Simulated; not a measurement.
The mean radii <r> (bohr) of the occupied orbitals of an atom or ion are listed with their occupations. Calculated with a radial shooting solver on a logarithmic mesh with Libxc functionals: Dirac Kohn-Sham, PBE, spin-unpolarised, spherical densities, point nucleus.

| orbital | occ. | <r> |
|---|---|---|
| 1s1/2 | 2 | 0.01528 |
| 2s1/2 | 2 | 0.06355 |
| 2p1/2 | 2 | 0.05196 |
| 2p3/2 | 4 | 0.06126 |
| 3s1/2 | 2 | 0.1652 |
| 3p1/2 | 2 | 0.1559 |
| 3p3/2 | 4 | 0.1728 |
| 3d3/2 | 4 | 0.1498 |
| 3d5/2 | 6 | 0.1549 |
| 4s1/2 | 2 | 0.3630 |
| 4p1/2 | 2 | 0.3632 |
| 4p3/2 | 4 | 0.3983 |
| 4d3/2 | 4 | 0.4000 |
| 4d5/2 | 6 | 0.4110 |
| 4f5/2 | 6 | 0.4149 |
| 4f7/2 | 8 | 0.4208 |
| 5s1/2 | 2 | 0.7893 |
| 5p1/2 | 2 | 0.8349 |
| 5p3/2 | 4 | 0.9206 |
| 5d3/2 | 4 | 1.102 |
| 5d5/2 | 6 | 1.139 |
| 6s1/2 | 2 | 1.929 |
| 6p1/2 | 2 | 2.281 |
| 6p3/2 | 2 | 2.583 |
| 7f5/2 | 1 | 43.05 |

Name the element and its charge. Open shells, if any, fill j = l - 1/2 first.

Answer. Z = 85, astatine, charge 0: At in [Hg] 6p4 7f1. The 1s radius gives Z: for a bare nucleus <r> = (2 gamma + 1)/(2Z) with gamma = sqrt(1 - (Z/c)^2), 0.01511 bohr for Z = 85, and screening makes it slightly larger (0.01528 here). The occupations add up to 85, and the charge is Z minus that.

Run time: the run behind this took 0.46 s of wall time on one thread (processor not recorded).
